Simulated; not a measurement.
Valence configurations of Fm (all share [Rn]). Calculated with a radial shooting solver on a logarithmic mesh with Libxc functionals: scalar-relativistic Kohn-Sham, PBEsol, spin-polarised, spherical densities, point nucleus; open shells are filled with parallel spins first (spin-orbit coupling, left out, can overturn this in heavy ions). Energies are relative to 5f12 7s2; eigenvalues in eV for spin up.

valence           E (eV)  moment (Bohr magnetons)    e(5f)   e(6d)   e(7p)   e(7s)
5f12 7s2           0.000                        2   -5.521       -       -  -4.115
5f13 7s1           1.111                        2   -0.692       -       -  -3.334
5f12 7s1 7p1       2.873                        4   -7.280       -  -1.889  -5.599
5f12.5 7s1.5       0.198                        2   -2.923       -       -  -3.713
5f11 6d1 7s2       5.359                        4  -10.465  -1.898       -  -5.132
5f11 7s2 7p1       6.431                        4  -13.196       -  -2.149  -6.496
5f11.5 6d0.5 7s2   2.320                        3   -8.064  -1.281       -  -4.704
5f10 6d2 7s2      13.529                        6  -15.184  -3.028       -  -5.767
5f12 7s1.5 7p0.5   1.516                        3   -6.473       -  -1.448  -4.937
5f12 6d2           6.533                        4   -5.407  -1.082       -       -

NIST lists [Rn] 5f12 7s2 as the ground configuration; this level of theory agrees among the configurations tried. The energies are those of spherical high-spin densities, not of single terms.

Cost: 10 timed runs behind this needed 0.54 to 3 s of wall time each (median 0.55 s), on one thread (processor not recorded).
